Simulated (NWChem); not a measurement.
```tsv
	SMILES	formula	geometry optimised at
A	[F][SnH]	SnHF, singlet	PBE0/def2-SVP
B	[OH][Pb][I]	PbHOI, singlet	PBE0/def2-SVP
C	C(=C\F)(/Cl)C	C3H4ClF	PBE0/def2-SVP
D	C[Si@H](N)F	CH6FNSi	PBE0/def2-SVP
```

**Question.** Rank by dipole moment, lowest first, as NWChem gives it at LDA (Slater exchange, VWN5)/def2-SVP; def2 core potentials past Kr. Flexible species stand in one conformer each, which need not be the lowest.

**Answer.** C (0.48 D), D (1.93 D), A (2.39 D), B (4.59 D)
